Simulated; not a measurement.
Relaxed structures of C₂H₅NSi, singlet (PBE0-D4/def2-TZVP; forces vanish, vibrations not checked; lower isomers may exist, and structures with a doubtful reference or unclear bonds are left out; Å). Computed with an electronic-structure code (basis: def2-TZVPP); correlated methods freeze the cores.

Q: Rank them by CCSD(T) energy, lowest first, and give each one's height above the lowest. Links in brackets join atoms within 1.22 times the sum of their covalent radii (1.1 for two metals). (An estimate is asked for; the value comes from the calculation.)
A.
C₂H₅NSi ([NH2][CH][CH][SiH])
```
9
angstrom
N 0.0247 0.8386 -1.4237
Si 0.3381 -0.8846 2.2105
C -0.3369 -0.5143 0.5527
C 0.3341 0.4118 -0.1894
H 0.5811 1.5277 -1.8934
H -0.7774 0.4728 -1.9055
H 1.2240 0.8804 0.2298
H -1.2240 -0.9662 0.1092
H -0.7207 -1.9208 2.5961
```
B.
C₂H₅NSi (N[SiH]1C=C1)
```
9
angstrom
N -0.2282 1.3056 -1.0789
Si 0.5339 0.2026 -0.0338
C -0.0323 -1.4698 0.2779
C -0.2764 -0.6501 1.3191
H 0.2774 2.0383 -1.5444
H -1.2083 1.2925 -1.2997
H 1.9615 0.5908 -0.0053
H -0.2578 -2.5149 0.0901
H -0.7699 -0.7949 2.2751
```
C.
C₂H₅NSi (C#C[SiH2]N)
```
9
angstrom
N -0.1816 1.3000 -1.3631
Si 0.8892 0.7434 -0.1515
C 0.0071 -0.4147 0.9549
C -0.5697 -1.1610 1.7070
H 0.1716 1.5786 -2.2628
H -1.0402 1.7721 -1.1343
H 2.0017 0.0459 -0.8417
H 1.4633 1.7917 0.7368
H -1.0790 -1.8250 2.3673
```
D.
C₂H₅NSi ([SiH2][NH]1[CH][CH]1)
```
9
angstrom
N 0.4684 0.1413 0.1536
Si -0.5683 1.5816 -0.6235
C -0.0891 -1.2210 0.1611
C -0.1716 -0.5965 1.2721
H 0.4912 1.8204 -1.6941
H -1.3618 0.5402 -1.4131
H 1.4826 0.1853 0.2029
H -0.3389 -1.9459 -0.5920
H -0.5520 -0.3284 2.2403
```

A: The calculation gives: C (0.00 kcal/mol), B (5.99 kcal/mol), A (27.67 kcal/mol), D (92.65 kcal/mol). Heights count from the lowest.

The T1 diagnostic stays at or below 0.015. The restricted Hartree–Fock reference is unstable towards an unrestricted one at one or more of these structures.

For scale, one of the runs: CCSD(T)/def2-TZVPP, 205 basis functions, launched by `dft run in.yaml --threads 2 --pin off --events-out ev --progress --plain --max-ram 4352MiB`. The run took 75 s on 2 CPU threads of an Arm Neoverse V1 (shared host), with 2.6 GiB of host memory at its peak.
